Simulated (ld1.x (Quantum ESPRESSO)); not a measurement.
## Building the PAW potential for U (Z = 92) (LDA (PZ), non-relativistic).

The input file (ld1.x (Quantum ESPRESSO) 7.5):

```
&input
   title='U', zed=92., rel=0, dft='PZ', iswitch=3,
   config='[Rn] 5f3 6d1 7s1.5 7p0',
   nld=4, rlderiv=3.85, eminld=-5.0, emaxld=5.0, deld=0.02
 /
 &inputp
   pseudotype=3, lpaw=.true., tm=.true., lloc=-1, rcloc=1.45,
   nlcc=.true., new_core_ps=.true., rcore=1.50,
   which_augfun='BG', rmatch_augfun=1.05,
   file_pseudopw='U.UPF', file_wfcaegen='ae.wfc', file_wfcncgen='nc.wfc', file_beta='beta', file_chi='chi', file_wfcusgen='us.wfc'
 /
8
6S  1  0   2.00   0.00  2.15  2.45  0.0
7S  2  0   1.50   0.00  2.15  2.45  0.0
6P  2  1   6.00   0.00  2.60  3.55  0.0
7P  3  1   0.00   0.00  2.60  3.55  0.0
6D  3  2   1.00   0.00  2.65  3.20  0.0
6D  3  2   0.00   0.85  2.65  3.20  0.0
5F  4  3   3.00   0.00  1.40  1.50  0.0
5F  4  3   0.00   0.95  1.40  1.50  0.0
 &test
   configts(1)='5f3 6s2 6p6 6d1 7s1.5 7p0'
 /
```

Command:

```bash
ld1.x < U.in > U.out
```

Output (shortened: banner, matrices, multipoles, cross overlaps and the repeated all-electron block are left out):

```
Program LD1 v.7.5
     --------------------------- All-electron run ----------------------------

     U

     atomic number is 92.00
     dft =PZ   lsd =0 sic =0 latt =0  beta=0.20 tr2=1.0E-14
     Exchange-correlation= PZ
                           (   1   1   0   0   0   0   0)
     mesh =1291 r(mesh) =  99.80432 a.u. xmin = -7.00 dx = 0.01250
     1 Ry =  13.60569312 eV

     n l     nl                  e(Ry)          e(Ha)          e(eV)
     1 0     1S 1( 2.00)     -7378.9113     -3689.4557   -100395.2033
     2 0     2S 1( 2.00)     -1279.7576      -639.8788    -17411.9888
     2 1     2P 1( 6.00)     -1238.4173      -619.2087    -16849.5260
     3 0     3S 1( 2.00)      -322.4357      -161.2179     -4386.9618
     3 1     3P 1( 6.00)      -302.1576      -151.0788     -4111.0635
     4 0     4S 1( 2.00)       -81.2553       -40.6276     -1105.5344
     4 1     4P 1( 6.00)       -71.9058       -35.9529      -978.3276
     3 2     3D 1(10.00)      -264.1544      -132.0772     -3594.0038
     5 0     5S 1( 2.00)       -17.8463        -8.9231      -242.8109
     5 1     5P 1( 6.00)       -14.2342        -7.1171      -193.6664
     4 2     4D 1(10.00)       -54.4455       -27.2228      -740.7692
     6 0     6S 1( 2.00)        -2.8491        -1.4246       -38.7641
     5 2     5D 1(10.00)        -7.9302        -3.9651      -107.8960
     4 3     4F 1(14.00)       -30.2540       -15.1270      -411.6271
     6 1     6P 1( 6.00)        -1.8419        -0.9209       -25.0600
     5 3     5F 1( 3.00)        -0.9304        -0.4652       -12.6582
     6 2     6D 1( 1.00)        -0.4742        -0.2371        -6.4517
     7 0     7S 1( 1.50)        -0.4245        -0.2122        -5.7754
     7 1     7P 1( 0.00)        -0.2516        -0.1258        -3.4227

     final scf error:  8.0E-15 reached in  35 iterations

     Etot =  -51316.613625 Ry,  -25658.306813 Ha, -698198.097098 eV

     Ekin =   51302.368454 Ry,   25651.184227 Ha,  698004.281663 eV
     Encl = -121734.053060 Ry,  -60867.026530 Ha,-1656276.168551 eV
     Eh   =   19964.945962 Ry,    9982.472981 Ha,  271636.927982 eV
     Exc  =    -849.874982 Ry,    -424.937491 Ha,  -11563.138191 eV

     normalization and overlap integrals

     s(1S/1S) =  1.000000  <r> =   0.0164  <r2> =    0.0004  r(max) =   0.0109
     s(2S/2S) =  1.000000  <r> =   0.0688  <r2> =    0.0055  r(max) =   0.0588
     s(2P/2P) =  1.000000  <r> =   0.0580  <r2> =    0.0041  r(max) =   0.0458
     s(3S/3S) =  1.000000  <r> =   0.1714  <r2> =    0.0334  r(max) =   0.1597
     s(3P/3P) =  1.000000  <r> =   0.1625  <r2> =    0.0305  r(max) =   0.1500
     s(4S/4S) =  1.000000  <r> =   0.3661  <r2> =    0.1507  r(max) =   0.3467
     s(4P/4P) =  1.000000  <r> =   0.3655  <r2> =    0.1512  r(max) =   0.3467
     s(3D/3D) =  1.000000  <r> =   0.1408  <r2> =    0.0231  r(max) =   0.1169
     s(5S/5S) =  1.000000  <r> =   0.7564  <r2> =    0.6386  r(max) =   0.7158
     s(5P/5P) =  1.000000  <r> =   0.7891  <r2> =    0.6981  r(max) =   0.7432
     s(4D/4D) =  1.000000  <r> =   0.3617  <r2> =    0.1502  r(max) =   0.3339
     s(6S/6S) =  1.000000  <r> =   1.6860  <r2> =    3.1739  r(max) =   1.5345
     s(5D/5D) =  1.000000  <r> =   0.8796  <r2> =    0.8776  r(max) =   0.8011
     s(4F/4F) =  1.000000  <r> =   0.3488  <r2> =    0.1420  r(max) =   0.2803
     s(6P/6P) =  1.000000  <r> =   1.8992  <r2> =    4.0564  r(max) =   1.6959
     s(5F/5F) =  1.000000  <r> =   1.3050  <r2> =    2.0660  r(max) =   1.0032
     s(6D/6D) =  1.000000  <r> =   2.8817  <r2> =    9.7026  r(max) =   2.2892
     s(7S/7S) =  1.000000  <r> =   4.4212  <r2> =   21.8785  r(max) =   3.9185
     s(7P/7P) =  1.000000  <r> =   5.4561  <r2> =   33.4138  r(max) =   4.7861

     ------------------------ End of All-electron run ------------------------

     --------------------- Generating PAW atomic setup --------------------

      Generating local potential from pseudized AE potential:
      Matching radius rcloc =   1.4500

      Local pseudo, rcloc= 1.460 Estimated cut-off energy=    11.63 Ry

      Computing core charge for nlcc:

       r > 1.52 : true rho core
      Core charge pseudized with two Bessel functions
      Integrated core pseudo-charge :  14.26
      Wfc-us  6S rcutus= 2.468  Estimated cut-off energy=     8.94 Ry
      Wfc-us  7S rcutus= 2.468  Estimated cut-off energy=    17.45 Ry
      Wfc-us  6P rcutus= 3.590  Estimated cut-off energy=     6.92 Ry
      Wfc-us  7P rcutus= 3.590  Estimated cut-off energy=    12.95 Ry
      Wfc-us  6D rcutus= 3.168  Estimated cut-off energy=    11.50 Ry
      Wfc-us  6D rcutus= 3.168  Estimated cut-off energy=    19.95 Ry
      Wfc-us  5F rcutus= 1.497  Estimated cut-off energy=    70.34 Ry
      Wfc-us  5F rcutus= 1.497  Estimated cut-off energy=    84.67 Ry

     Required augmentation: BG   radius:    1.050000
     Message from routine us2paw:
     WARNING: using Bloechl style augmentation functions is not a good idea, as analytical overlap are not implemented in pwscf: use BESSEL or GAUSS instead.
     Message from routine us2paw:
     WARNING: using Bloechl style augmentation functions is not a good idea, as analytical overlap are not implemented in pwscf: use BESSEL or GAUSS instead.
     Message from routine us2paw:
     WARNING: using Bloechl style augmentation functions is not a good idea, as analytical overlap are not implemented in pwscf: use BESSEL or GAUSS instead.
     Message from routine us2paw:
     WARNING: using Bloechl style augmentation functions is not a good idea, as analytical overlap are not implemented in pwscf: use BESSEL or GAUSS instead.
     [... 1 repeated lines left out ...]
     WARNING: using Bloechl style augmentation functions is not a good idea, as analytical overlap are not implemented in pwscf: use BESSEL or GAUSS instead.
     [... 1 repeated lines left out ...]
     WARNING: using Bloechl style augmentation functions is not a good idea, as analytical overlap are not implemented in pwscf: use BESSEL or GAUSS instead.
     [... 1 repeated lines left out ...]
     WARNING: using Bloechl style augmentation functions is not a good idea, as analytical overlap are not implemented in pwscf: use BESSEL or GAUSS instead.
     [... 1 repeated lines left out ...]
     WARNING: using Bloechl style augmentation functions is not a good idea, as analytical overlap are not implemented in pwscf: use BESSEL or GAUSS instead.
     [... 1 repeated lines left out ...]
     WARNING: using Bloechl style augmentation functions is not a good idea, as analytical overlap are not implemented in pwscf: use BESSEL or GAUSS instead.
     [... 1 repeated lines left out ...]
     WARNING: using Bloechl style augmentation functions is not a good idea, as analytical overlap are not implemented in pwscf: use BESSEL or GAUSS instead.
     [... 1 repeated lines left out ...]
     WARNING: using Bloechl style augmentation functions is not a good idea, as analytical overlap are not implemented in pwscf: use BESSEL or GAUSS instead.
     [... 1 repeated lines left out ...]
     WARNING: using Bloechl style augmentation functions is not a good idea, as analytical overlap are not implemented in pwscf: use BESSEL or GAUSS instead.
     [... 1 repeated lines left out ...]
     WARNING: using Bloechl style augmentation functions is not a good idea, as analytical overlap are not implemented in pwscf: use BESSEL or GAUSS instead.
     [... 1 repeated lines left out ...]
     WARNING: using Bloechl style augmentation functions is not a good idea, as analytical overlap are not implemented in pwscf: use BESSEL or GAUSS instead.
     [... 1 repeated lines left out ...]
     WARNING: using Bloechl style augmentation functions is not a good idea, as analytical overlap are not implemented in pwscf: use BESSEL or GAUSS instead.
     [... 1 repeated lines left out ...]
     WARNING: using Bloechl style augmentation functions is not a good idea, as analytical overlap are not implemented in pwscf: use BESSEL or GAUSS instead.
     [... 1 repeated lines left out ...]
     WARNING: using Bloechl style augmentation functions is not a good idea, as analytical overlap are not implemented in pwscf: use BESSEL or GAUSS instead.
     [... 1 repeated lines left out ...]
     WARNING: using Bloechl style augmentation functions is not a good idea, as analytical overlap are not implemented in pwscf: use BESSEL or GAUSS instead.
     [... 1 repeated lines left out ...]
     WARNING: using Bloechl style augmentation functions is not a good idea, as analytical overlap are not implemented in pwscf: use BESSEL or GAUSS instead.
     [... 1 repeated lines left out ...]
     WARNING: using Bloechl style augmentation functions is not a good idea, as analytical overlap are not implemented in pwscf: use BESSEL or GAUSS instead.
     [... 1 repeated lines left out ...]
     WARNING: using Bloechl style augmentation functions is not a good idea, as analytical overlap are not implemented in pwscf: use BESSEL or GAUSS instead.
     [... 1 repeated lines left out ...]
     WARNING: using Bloechl style augmentation functions is not a good idea, as analytical overlap are not implemented in pwscf: use BESSEL or GAUSS instead.
     [... 1 repeated lines left out ...]
     WARNING: using Bloechl style augmentation functions is not a good idea, as analytical overlap are not implemented in pwscf: use BESSEL or GAUSS instead.
     [... 1 repeated lines left out ...]
     WARNING: using Bloechl style augmentation functions is not a good idea, as analytical overlap are not implemented in pwscf: use BESSEL or GAUSS instead.
     [... 1 repeated lines left out ...]
     WARNING: using Bloechl style augmentation functions is not a good idea, as analytical overlap are not implemented in pwscf: use BESSEL or GAUSS instead.
     [... 1 repeated lines left out ...]
     WARNING: using Bloechl style augmentation functions is not a good idea, as analytical overlap are not implemented in pwscf: use BESSEL or GAUSS instead.
     [... 1 repeated lines left out ...]
     WARNING: using Bloechl style augmentation functions is not a good idea, as analytical overlap are not implemented in pwscf: use BESSEL or GAUSS instead.
     [... 1 repeated lines left out ...]
     WARNING: using Bloechl style augmentation functions is not a good idea, as analytical overlap are not implemented in pwscf: use BESSEL or GAUSS instead.
     [... 1 repeated lines left out ...]
     WARNING: using Bloechl style augmentation functions is not a good idea, as analytical overlap are not implemented in pwscf: use BESSEL or GAUSS instead.
     Gaussians generated with zeta:    29.988662

     Estimated PAW energy = -930.980723 Ryd

     ------------------- End of pseudopotential generation -------------------

     Computing logarithmic derivative in   3.84580
     Computing logarithmic derivative in   3.84580
     Computing the partial wave expansion
     R is outside the sphere for l=    0 j= 0.00
     R is outside the sphere for l=    0 j= 0.00
     R is outside the sphere for l=    1 j= 0.00
     R is outside the sphere for l=    1 j= 0.00
     R is outside the sphere for l=    2 j= 0.00
     R is outside the sphere for l=    2 j= 0.00
     R is outside the sphere for l=    3 j= 0.00
     R is outside the sphere for l=    3 j= 0.00

     ---------------------- Testing the pseudopotential ----------------------

     U

     atomic number is 92.00   valence charge is 14.00
     dft = SLA  PZ   NOGX NOGC   lsd =0 sic =0 latt =0  beta=0.20 tr2=1.0E-14
     mesh =1291 r(mesh) =  99.80432 xmin = -7.00 dx = 0.01250

     n l     nl             e AE (Ry)        e PS (Ry)    De AE-PS (Ry)
     4 3     5F   1( 3.00)       -0.93036       -0.93036       -0.00000
     1 0     6S   1( 2.00)       -2.84911       -2.84911       -0.00000
     2 1     6P   1( 6.00)       -1.84187       -1.84187       -0.00000
     3 2     6D   1( 1.00)       -0.47419       -0.47419       -0.00000
     2 0     7S   1( 1.50)       -0.42448       -0.42448       -0.00000
     3 1     7P   1( 0.00)       -0.25156       -0.25156       -0.00000

     eps = 1.4E-15  iter =  4

     Etot =  -51316.613625 Ry,  -25658.306813 Ha, -698198.097098 eV
     Etotps =  -930.980723 Ry,    -465.490362 Ha,  -12666.638023 eV

     Ekin =     204.243148 Ry,     102.121574 Ha,    2778.869594 eV
     Encl =    -367.551704 Ry,    -183.775852 Ha,   -5000.795694 eV
     Ehrt =      82.202814 Ry,      41.101407 Ha,    1118.426268 eV
     Ecxc =    -849.874982 Ry,    -424.937491 Ha,  -11563.138192 eV
     (Ecc =     -27.925762 Ry,     -13.962881 Ha,    -379.949353 eV)

     ---------------------- End of pseudopotential test ----------------------
```

The ghost test of this file was not conclusive. Its overlap operator is not positive definite in a basis up to 400 Ry (lowest eigenvalue s -0.04, p -0.71, d -0.12), so the file is unfit for use: the generalised eigenproblem breaks down once the basis is large enough, and its test numbers describe a broken file.

Generation and configuration tests took about 3.8 s on one core of a shared server CPU.
